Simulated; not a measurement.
All-electron atom: F V in [He] 2s2 2p1 (the NIST ground configuration). Calculated with a radial shooting solver on a logarithmic mesh with Libxc functionals: non-relativistic Kohn-Sham, TPSS, spin-polarised, spherical densities, point nucleus; open shells are filled with parallel spins first; meta-GGA in the generalised Kohn-Sham scheme.

Local quantities along the radius. ELF = 1/(1 + alpha^2) is the electron localisation function; alpha = (tau - tau_W)/tau_unif compares the Pauli kinetic energy density with that of the uniform gas (summed over spins).

```
   r/bohr * ELF (the largest magnitude, 1, reaches the edge; | marks zero)
 0.008781 |                                                      *
  0.01099 |                                                      *
  0.01374 |                                                      *
  0.01733 |                                                      *
  0.02169 |                                                      *
  0.02713 |                                                      *
  0.03421 |                                                      *
   0.0428 |                                                      *
  0.05355 |                                                      *
  0.06753 |                                                      *
  0.08449 |                                                      *
   0.1066 |                                                      *
   0.1333 |                                                      *
   0.1668 |                                                     *
   0.2103 |                                              *
   0.2631 |                  *
   0.3292 |    *
   0.4151 |     *
   0.5194 |                          *
   0.6498 |                                              *
   0.8195 |                                                  *
    1.025 |                                                  *
    1.283 |                                              *
    1.617 |                               *
    2.024 |       *
    2.532 *
    3.193 *
```

On this mesh the ELF has minima near r = 0.37 bohr, which separate the shells, and maxima near 0.92 (0.93).

Time and hardware: the calculation behind this took 0.1 s on one thread of Arm Neoverse V2. The host was shared, so the time is rough.
